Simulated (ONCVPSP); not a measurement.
Configuration tests for Ge (Z = 32) (ONCV)

| Item | Value |
| --- | --- |
| Element | germanium (Ge) |
| Generator | ONCVPSP 4.0.1 |
| Type | optimised norm-conserving Vanderbilt (ONCV) |
| Functional | PBE |
| Relativity | scalar-relativistic |
| Frozen core | [Ne] |
| Valence charge | 22 |
| Reference configuration | 3s2 3p6 3d10 4s2 4p2 |
| Partial waves | 3s+4s: rc 0.95 bohr, ncon 4, nbas 7, qcut 12.5 1/bohr, 2 projectors; 3p+4p: rc 1.25 bohr, ncon 4, nbas 7, qcut 8.8 1/bohr, 2 projectors; 3d: rc 0.65 bohr, ncon 3, nbas 7, qcut 14.5 1/bohr, 2 projectors, debl 0.4 Ha |
| Local potential | polynomial inside 0.60 bohr (lpopt 4, dvloc0 0 Ha) |
| Core correction | none |

In the d channel the program set the typed energies aside and used -1.077, 0.250 Ha.

Energies are relative to the spin-unpolarised reference configuration 3s2 3p6 3d10 4s2 4p2; without spin polarisation the order of configurations can differ from experiment.

```csv
valence configuration,charge,ΔE all-electron (eV),error AE − PS (meV)
3s2 3p6 3d10 4s2 4p1,+1,7.444,-0.7
3s2 3p6 3d10 4s2 4p0,+2,22.883,-2.1
3s2 3p6 3d10 4s1 4p0,+3,57.675,-4.7
3s2 3p6 3d10 4s0 4p4,0,16.196,-0.1
```

Levels in the configuration 3s2 3p6 3d10 4s2 4p0:

```tsv
level	all-electron (eV)	pseudo (eV)
3s	-188.443	-188.436
3p	-135.573	-135.568
3d	-49.194	-49.222
4s	-29.250	-29.249
```

The ONCVPSP run behind this took 3.1 s on one thread (processor not recorded).
